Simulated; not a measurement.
## Ligand exchange: AlH(CH3)I + NaOH → AlH(CH3)(OH) + NaI

Species: AlH(CH3)I, singlet; NaOH `[OH][Na]`, singlet; AlH(CH3)(OH), singlet; NaI, singlet. The partners trade I for OH: Al–I and Na–OH bonds give way to Al–OH and Na–I.

Shapes, held fixed at every level: PBE0-D4/def2-TZVP. Flexible molecules stand in one conformer, not always the lowest. Programs: an electronic-structure code. Electronic energies: no zero-point or thermal term.

(1) Estimate ΔE of this reaction.

Results:

(1) The highest level, CCSD(T)/def2-TZVPP, gives ΔE = -167.2 kJ/mol; the levels span -182.1 to -161.4. The column of differences is taken from that level and isn't an error. No measured value is set beside it here. For atoms past krypton def2 sets carry core potentials with scalar relativity. Correlated rows may include outer-core shells of I, Na, which these sets cover unevenly. Core time is wall time times threads, on shared x86 and Arm servers, and rough.

```tsv
level	kind	ΔE (kJ/mol)	less CCSD(T)/def2-TZVPP	core time (sum over the molecules)
SPW92/def2-TZVPP	LDA	-161.4	+5.8	7 s
r2SCAN-D4/def2-TZVPP	meta-GGA	-168.0	-0.8	25 s
PBE0-D4/def2-TZVPP	global hybrid	-166.6	+0.6	15 s
r2SCAN0-D4/def2-TZVPP	global hybrid	-174.2	-7.0	26 s
wB97M-V/def2-TZVPP	range-separated hybrid	-170.6	-3.4	55 s
MP2/def2-SVP	perturbation theory	-182.1	-14.9	–
CCSD(T)/def2-SVP	coupled cluster or CI	-180.6	-13.4	11 s
CCSD(T)/def2-TZVPP	coupled cluster or CI	-167.2	0.0	2.8 min
```

Cost: 31 timed runs behind this (inputs of 2 to 8 atoms) needed 0.31 to 98 s of wall time each (median 2.1 s), on 2 threads of AMD EPYC 7R13 (where recorded). Of these: CCSD(T)/def2-SVP single point (4 runs), 0.31 to 2.3 s each; CCSD(T)/def2-TZVPP single point (4 runs), 1.1 to 41 s each. The times give a sense of scale, and aren't a controlled comparison. Some hosts were shared, and the program was a development build.
